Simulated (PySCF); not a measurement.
Caution: the restricted solution is unstable towards spin-unrestricted or complex orbitals, so a lower solution exists and this singlet may not be the ground state.  The multiplicity was assumed; other spin states weren't computed. The geometry has D4 symmetry (within 0.05 Å) and had no frequency check at the DFT level, so a distortion to lower symmetry isn't ruled out.

Cartesian coordinates (Å):
```xyz
17

Co     0.0000     0.0000     0.0001
B      2.1209     0.0121     0.7848
B      1.4584     1.4377     0.8477
B     -0.0141     2.1184     0.7847
B     -1.4424     1.4628     0.8471
B     -2.1208    -0.0114     0.7854
B     -1.4580    -1.4368     0.8494
B      0.0144    -2.1177     0.7869
B      1.4427    -1.4619     0.8480
B      1.9636     0.7993    -0.7864
B      0.7738     1.9050    -0.8470
B     -0.7960     1.9615    -0.7882
B     -1.8990     0.7696    -0.8470
B     -1.9638    -0.8002    -0.7850
B     -0.7740    -1.9057    -0.8448
B      0.7958    -1.9623    -0.7866
B      1.8986    -0.7704    -0.8467
```
Charge -1, spin multiplicity 1.

**Question.** Give the total energy, HOMO and charge on the central atom (meta-Löwdin) at the level TPSSh-D3(BJ)/def2-SVPD // r2SCAN-D4/def2-SVP (PySCF).

**Answer.** 
```json
{
 "total_energy": "-1780.0557 Ha",
 "HOMO": "-0.69 eV",
 "charge on the central atom (meta-Löwdin)": "0.95 e"
}
```
